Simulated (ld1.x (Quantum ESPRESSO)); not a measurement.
Building the ultrasoft potential for cerium (Ce) (revPBE, scalar-relativistic).

ld1.x (Quantum ESPRESSO) 7.5 was run on this input:

```
&input
   title='Ce', zed=58., rel=1, dft='REVPBE', iswitch=3,
   config='[Xe] 4f1 5d1 6s1.5 6p0',
   nld=4, rlderiv=4.25, eminld=-4.0, emaxld=5.0, deld=0.02
 /
 &inputp
   pseudotype=3, tm=.true., lloc=-1, rcloc=3.80,
   nlcc=.true., new_core_ps=.true., rcore=0.95,
   which_augfun='PSQ', rmatch_augfun=1.00,
   file_pseudopw='Ce.UPF', file_wfcaegen='ae.wfc', file_wfcncgen='nc.wfc', file_beta='beta', file_chi='chi', file_wfcusgen='us.wfc'
 /
8
6S  1  0   1.50   0.00  2.80  3.90  0.0
6S  1  0   0.00   0.15  2.80  3.90  0.0
5P  2  1   6.00   0.00  2.25  2.70  0.0
6P  3  1   0.00   0.00  2.25  2.70  0.0
5D  3  2   1.00   0.00  3.20  3.70  0.0
5D  3  2   0.00   0.45  3.20  3.70  0.0
4F  4  3   1.00   0.00  0.90  1.05  0.0
4F  4  3   0.00   0.55  0.90  1.05  0.0
 &test
   configts(1)='4f1 5p6 5d1 6s1.5 6p0'
 /
```

Command:

```bash
ld1.x < Ce.in > Ce.out
```

Output (shortened: banner, matrices, multipoles, cross overlaps and the repeated all-electron block are left out):

```
[... start of the log left out ...]
      Wfc-us  5D rcutus= 3.723  Estimated cut-off energy=    15.39 Ry
      Wfc-us  4F rcutus= 1.040  Estimated cut-off energy=   143.46 Ry
      Wfc-us  4F rcutus= 1.040  Estimated cut-off energy=   148.48 Ry

     Q pseudized with Bessel functions
     Expected ecutrho=     603.5673 due to l1=  3   l2=  3

       Warning: n=1, l=0 expected 0 nodes, found 1
       Setting wfc to zero for this iteration
       (This warning will only be printed once per wavefunction)

       Zero norm: self consistency problem; state:  4 (l=  0, j=0.0)

     ------------------- End of pseudopotential generation -------------------

     Computing logarithmic derivative in   4.24536

       Warning: n=2, l=1 expected 0 nodes, found 1
       Setting wfc to zero for this iteration
       (This warning will only be printed once per wavefunction)

       Zero norm: self consistency problem; state:  2 (l=  1, j=0.0)

       Warning: n=3, l=2 expected 0 nodes, found 1
       Setting wfc to zero for this iteration
       (This warning will only be printed once per wavefunction)

       Zero norm: self consistency problem; state:  3 (l=  2, j=0.0)
       Zero norm: self consistency problem; state:  4 (l=  0, j=0.0)

 %%%%%%%%%%%%%%%%%%%%%%%%%%%%%%%%%%%%%%%%%%%%%%%%%%%%%%%%%%%%%%%%%%%%%%%%%%%%%%
     Error in routine chargeps (1):
     negative rho
 %%%%%%%%%%%%%%%%%%%%%%%%%%%%%%%%%%%%%%%%%%%%%%%%%%%%%%%%%%%%%%%%%%%%%%%%%%%%%%

     stopping ...
```

The run stopped because the pseudo-density turned negative during the self-consistent test, most likely because a state had been found with a wrong node count and its wave set to zero before.

The run took about 0.7 s on one core of a shared server CPU.
